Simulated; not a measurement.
Zr+, configuration [Kr] 4d2 6s1 (not the ground configuration). Calculated with a radial shooting solver on a logarithmic mesh with Libxc functionals: Dirac Kohn-Sham, exchange-only B88, spin-unpolarised, spherical densities, point nucleus; open shells fill j = l - 1/2 first.

Unscreened Slater integrals over Kohn-Sham orbitals (hartree). Large and small components are both included. Empty in this configuration: 4d5/2.

F0(6s1/2,6s1/2): 0.12160
F0(6s1/2,4d3/2): 0.15642
G2(6s1/2,4d3/2): 0.0091391
F0(6s1/2,4p3/2): 0.16025
G1(6s1/2,4p3/2): 0.0045604
F0(6s1/2,4p1/2): 0.16043
G1(6s1/2,4p1/2): 0.0044168
F0(6s1/2,4d5/2): 0.15632
G2(6s1/2,4d5/2): 0.0092158
F0(4d3/2,4d3/2): 0.44499
F2(4d3/2,4d3/2): 0.22064
F0(4d3/2,4p3/2): 0.52107
F2(4d3/2,4p3/2): 0.24466
G1(4d3/2,4p3/2): 0.29778
G3(4d3/2,4p3/2): 0.17991
F0(4d3/2,4p1/2): 0.52461
G1(4d3/2,4p1/2): 0.29329
F0(4d3/2,4d5/2): 0.44318
F2(4d3/2,4d5/2): 0.21975
G2(4d3/2,4d5/2): 0.21970
G4(4d3/2,4d5/2): 0.14205
F0(4p3/2,4p3/2): 0.65432
F2(4p3/2,4p3/2): 0.34341
F0(4p3/2,4p1/2): 0.66165
G2(4p3/2,4p1/2): 0.34674
F0(4p3/2,4d5/2): 0.51814
F2(4p3/2,4d5/2): 0.24234
G1(4p3/2,4d5/2): 0.29394
G3(4p3/2,4d5/2): 0.17757
F0(4p1/2,4p1/2): 0.66930
F0(4p1/2,4d5/2): 0.52161
G3(4p1/2,4d5/2): 0.17470
F0(4d5/2,4d5/2): 0.44140
F2(4d5/2,4d5/2): 0.21889
F4(4d5/2,4d5/2): 0.14152

Cost: the calculation behind this took 0.2 s of wall time on one thread (processor not recorded).
